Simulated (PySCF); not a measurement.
Al(Me)(OH)2(SH2) (CH7AlO2S), SMILES S.[CH3][Al]([OH])[OH] (of its parts, which are bonded in the computed structure), neutral, multiplicity 1.

The structure is a stationary point at r2SCAN-D4/def2-SVP. The structure was generated by enumeration; whether it is a known compound was not checked. The values are those of a single conformer.

Two levels are set side by side: TDDFT-PBE/def2-SVPD (PySCF) and TDDFT-PBE0/def2-SVPD (PySCF). Vertical, same geometry. The lowest singlet is HOMO→LUMO 94 % with PBE and HOMO→LUMO 61 %, HOMO→LUMO+1 31 % with the other functional; states are paired by order. Differences are taken from unrounded values.

```
quantity                              TDDFT-PBE0
------------------------------------  ----------
lowest singlet excitation (eV)              6.34
lowest triplet excitation (TDA) (eV)        6.03
```

**Question.** What does TDDFT-PBE give, and how far is it from TDDFT-PBE0? (Estimate from the structure and the level; the computed values follow.)

**Answer.** 
| quantity | TDDFT-PBE | TDDFT-PBE minus TDDFT-PBE0 |
|---|---|---|
| lowest singlet excitation (eV) | 5.36 | -0.98 |
| lowest triplet excitation (TDA) (eV) | 5.21 | -0.81 |

A lower first singlet is the usual sign of a functional without exact exchange. Differences between two approximate levels are no errors against the true value.

Rough cost on one machine, each run with all the roots and properties that it gave: TDDFT-PBE0 against TDDFT-PBE about 4 times.
